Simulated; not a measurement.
# A rate constant, worked out

An elementary step of BNH₂F₂, singlet (BNH₂F₂ ([NH2][B]([F])[F]) → BNHF ([NH][B][F]) + HF; B–F, N–H broken or loosened, F–H formed or tightened). The start structure is the reactant molecule, and the electronic barrier above it is 3.599 eV by CCSD(T) at an estimated basis limit (MP2 extrapolated from triple and quadruple zeta, plus CCSD(T) − MP2 in triple zeta). Basis: def2-TZVPP and def2-QZVPP; cores frozen in the correlated methods. Extrapolation: Hartree–Fock as exp(−7.88 √X), correlation as X^−2.97. Harmonic wavenumbers at PBE0-D4/def2-TZVP, in cm⁻¹:

Start: 379, 432, 473, 550, 665, 879, 909, 1432, 1459, 1637, 3653, 3757.

Saddle: 375i, 270, 474, 482, 501, 689, 856, 980, 1078, 1898, 2653, 3754.

Question: Work out the transition-state-theory rate constant at 500 K from these numbers alone (harmonic vibrations; rotation, path degeneracy and anharmonicity left out), and the Wigner tunnelling factor. Use 1 cm⁻¹ = 1.2398 × 10⁻⁴ eV and k_B = 8.617 × 10⁻⁵ eV/K.

Answer: Zero-point energies, half the sums: start 16225/2 cm⁻¹ = 1.0058 eV; saddle, real modes only, 13635/2 cm⁻¹ = 0.8453 eV.
Barrier with zero-point energy: 3.599 + 0.8453 − 1.0058 = 3.4385 eV.
k_BT = 0.04309 eV, so the barrier is 79.80 k_BT.
Vibrational partition functions from the zero-point level, ln q = −Σ ln(1 − exp(−hν/k_BT)): start 1.635, saddle 1.818.
k = (k_BT/h) exp(ln q‡ − ln q) exp(−E0/k_BT), with log₁₀(k_BT/h in s⁻¹) = 13.02: log₁₀ k = 13.02 + (0.183 − 79.80)/2.3026 = -21.56, so k ≈ 3 × 10^(-22) s⁻¹.
Wigner factor: 1 + (hν‡/k_BT)²/24 = 1 + (1.08)²/24 = 1.05. A change of 1 kcal/mol (0.043 eV) in the barrier would change k by a factor of 2.7 at this temperature.

The T1 diagnostic stays at or below 0.014.

Labels in which every atom is bracketed show which atoms are joined, not bond orders.

For scale, one of the runs: CCSD(T)/def2-TZVPP, 152 basis functions (an equivalent command: `dft run in.yaml --threads 2`). Time: 21 s of wall clock on 2 CPU threads; the host was shared. Peak host memory: 1.1 GiB.
